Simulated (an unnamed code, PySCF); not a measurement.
Molecule: 2,2-difluorooxete, C3H2F2O (charge 0, singlet). 
Coordinates optimised at B3LYP-D3(BJ)/def2-TZVP (unnamed code):
```
C
F 1 1.3374
F 1 1.3374 2 107.34
O 1 1.4528 2 110.94 3 121.36
C 4 1.4008 1 85.56 2 120.39
C 5 1.3278 4 99.42 1 0.00
H 6 1.0732 5 138.77 4 -180.00
H 5 1.0782 6 140.17 7 0.00
```
Charge 0, spin multiplicity 1.

Wanted: atomisation energy (electronic, to ground-state atoms), in eV. Cores are frozen in the correlated levels unless marked. Open shells are spin-unrestricted. No spin-orbit coupling. No relativistic terms. The coupled-cluster limit lacks core correlation, which all-electron functionals hold. CBS(X,Y): correlation extrapolated as X^-3; Hartree-Fock from the larger set. The bracket is a focal-point correction in the basis named.

```json
[
 {"level": "HF/cc-pVTZ", "program": "unnamed code", "atomisation energy (eV)": "24.04", "minus last row": "-11.91", "rough core time": "-"},
 {"level": "PBE/def2-TZVPD", "program": "unnamed code", "atomisation energy (eV)": "37.75", "minus last row": "1.80", "rough core time": "under 20 s"},
 {"level": "PBE-D4/def2-TZVPD", "program": "unnamed code + dftd4", "atomisation energy (eV)": "37.89", "minus last row": "1.94", "rough core time": "under 20 s"},
 {"level": "revPBE-D4/def2-TZVPD", "program": "unnamed code + dftd4", "atomisation energy (eV)": "36.44", "minus last row": "0.49", "rough core time": "under 20 s"},
 {"level": "TPSSh-D3(BJ)/def2-TZVPD", "program": "PySCF + dftd3", "atomisation energy (eV)": "35.78", "minus last row": "-0.17", "rough core time": "-"},
 {"level": "r2SCAN0/def2-TZVPD", "program": "unnamed code", "atomisation energy (eV)": "35.06", "minus last row": "-0.89", "rough core time": "under 20 s"},
 {"level": "HSE06-D4/def2-TZVPD", "program": "unnamed code + dftd4", "atomisation energy (eV)": "36.47", "minus last row": "0.52", "rough core time": "under 20 s"},
 {"level": "B2PLYP-D4/def2-TZVPD", "program": "unnamed code + dftd4", "atomisation energy (eV)": "35.61", "minus last row": "-0.34", "rough core time": "under 20 s"},
 {"level": "MP2/6-31G", "program": "unnamed code", "atomisation energy (eV)": "29.40", "minus last row": "-6.55", "rough core time": "-"},
 {"level": "RI-MP2/aug-cc-pVTZ", "program": "unnamed code", "atomisation energy (eV)": "36.62", "minus last row": "0.67", "rough core time": "under 20 s"},
 {"level": "RI-MP2/cc-pVQZ", "program": "unnamed code", "atomisation energy (eV)": "37.01", "minus last row": "1.06", "rough core time": "under 20 s"},
 {"level": "CCSD(T)/aug-cc-pVDZ", "program": "unnamed code", "atomisation energy (eV)": "33.12", "minus last row": "-2.83", "rough core time": "27 s"},
 {"level": "CCSD(T)/cc-pVDZ", "program": "unnamed code", "atomisation energy (eV)": "32.66", "minus last row": "-3.29", "rough core time": "under 20 s"},
 {"level": "CCSD(T)/cc-pVTZ", "program": "unnamed code", "atomisation energy (eV)": "34.82", "minus last row": "-1.13", "rough core time": "50 s"},
 {"level": "RI-MP2/CBS(aug-cc-pVTZ,aug-cc-pVQZ)+[CCSD(T)-MP2]/aug-cc-pVTZ", "program": "unnamed code", "atomisation energy (eV)": "35.95", "minus last row": "0.00", "rough core time": "-"}
]
```

Core times are rough, on shared machines, summed over the molecules involved; a dash marks a level read off another run, or run on other hardware, by another program or under a memory cap.
